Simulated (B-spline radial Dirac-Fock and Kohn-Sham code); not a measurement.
## Levels of muonic ²¹¹Ra

Nucleus: ²¹¹Ra, Fermi distribution (skin thickness 2.3 fm), rms radius 5.5929 fm (measured, Angeli and Marinova 2013).

The run's input, task.json:

```json
{"items": [{
  "Z": 88,
  "q": 0,
  "cfg": [[1, 0, 2], [2, 0, 2], [2, 1, 6], [3, 0, 2], [3, 1, 6], [3, 2, 10], [4, 0, 2], [4, 1, 6], [4, 2, 10], [4, 3, 14], [5, 0, 2], [5, 1, 6], [5, 2, 10], [6, 0, 2], [6, 1, 6], [7, 0, 2]],
  "A": 211,
  "rrms": 5.5929,
  "do": "muonic",
  "nuclei": [[211, 211.000893, 5.5929, "measured", "fermi"]]
}]}
```

Run with: `python xray2_run.py task.json out`

Method: the Dirac equation of a negative muon with reduced mass in the field of a spherical finite nucleus, with the Uehling potential to all orders; nuclear polarisation, deformation, hyperfine structure, self-energy, higher-order vacuum polarisation, relativistic recoil and electron screening are left out. Computed with a radial finite-basis atomic code. For strongly deformed nuclei the low levels mix with nuclear rotations, which this model lacks.

```
 level  binding (keV)  point nucleus, no QED (keV)  vacuum polarisation (keV)  ⟨r⟩ (fm)
 1s1/2          11660                        24650                     73.153       8.0
 2s1/2           4056                         6354                     22.027      23.1
 2p1/2           5503                         6354                     37.352      14.5
 2p3/2           5286                         5592                     34.457      15.2
 3s1/2           2004                         2735                      8.730      47.1
 3p1/2           2453                         2735                     12.602      35.8
 3p3/2           2397                         2507                     12.006      36.7
 3d3/2           2513                         2507                     12.758      28.9
 3d5/2           2457                         2448                     11.877      29.9
 4d3/2           1408                         1407                      5.555      58.5
 4d5/2           1385                         1382                      5.227      59.7
 4f5/2           1386                         1382                      4.623      50.9
 4f7/2           1374                         1370                      4.474      51.6
 5f5/2          886.8                        884.5                      2.337      89.4
 5f7/2          880.5                        878.2                      2.265      90.3
 5g7/2          880.2                        878.2                      1.968      78.7
 5g9/2          876.5                        874.6                      1.934      79.3
 6g7/2          611.2                        610.1                      1.091     126.1
 6g9/2          609.0                        608.0                      1.073     126.8
 6h9/2          608.9                        608.0                      0.916     112.3
6h11/2          607.5                        606.6                      0.906     112.7
```

Task: By how much does the finite nuclear size lower the 1s binding energy?

Result: By 13060 keV, 52.99 % of the point-nucleus value (point value plus vacuum polarisation less the binding energy). The 1s orbit has ⟨r⟩ = 8.0 fm.
